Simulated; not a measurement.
Consider the formal hydrolysis of the Al–B bond: `C=N[BH][AlH][NH2]` + H₂O → `[NH2][AlH][OH]` + `BN=C`.

Gas-phase electronic energies from the program, PBE0-D4/def2-TZVP geometries. CCSD(T)/CBS adds triple-zeta CCSD(T) − MP2 to the extrapolated MP2 energy (def2 sets, frozen cores). This one scheme is used for every species. DFT in def2-TZVPP. Each species was taken in one conformer, which may not be the lowest.

(1) Is it downhill or uphill in electronic energy at CCSD(T)/CBS, and by how much? (Estimate.)

(2) What do these levels give: LDA (SPW92), r2SCAN0-D4, BHLYP-D4, CAM-B3LYP-D4, ωB97X-V, B2PLYP, BLYP, HF/def2-SVP, HF/def2-TZVPP, CCSD/def2-TZVPP, HF/def2-QZVPP, HF/CBS(def2)? (An estimate is asked.)

Largest T1 diagnostic among the species: 0.017.

Answers

(1) Computed: Downhill: ΔE = -148.8 kJ/mol.

(2) The program gave: LDA (SPW92) -131.2, r2SCAN0-D4 -151.0, BHLYP-D4 -161.4, CAM-B3LYP-D4 -160.3, ωB97X-V -154.1, B2PLYP -158.4, BLYP -151.0, HF/def2-SVP -174.1, HF/def2-TZVPP -179.3, CCSD/def2-TZVPP -155.6, HF/def2-QZVPP -180.1, HF/CBS(def2) -180.2 kJ/mol.

In def2-TZVPP, CCSD(T) changes the Hartree–Fock value by +28.9 kJ/mol (the triples alone add +5.2 kJ/mol) and MP2 changes it by +21.2 kJ/mol. From r2SCAN to r2SCAN0 (25 % exact exchange), in def2-TZVPP and without D4, ΔE moves by −4.2 kJ/mol.

Wall times of runs on species here (3 to 11 atoms): CCSD(T)/def2-SVP single point (4 runs), 0.15 to 3.4 s each; B3LYP-D4/def2-TZVPP single point (4 runs), 0.25 to 3.5 s each; wB97X-V/def2-TZVPP single point (4 runs), 0.5 to 6 s each; PBE0-D4/def2-TZVP vibrational analysis (4 runs), 0.8 s to 1.9 min each. They ran on 2 to 4 threads of Arm Neoverse V1 (where recorded). Some hosts were shared, and the program was a development build.
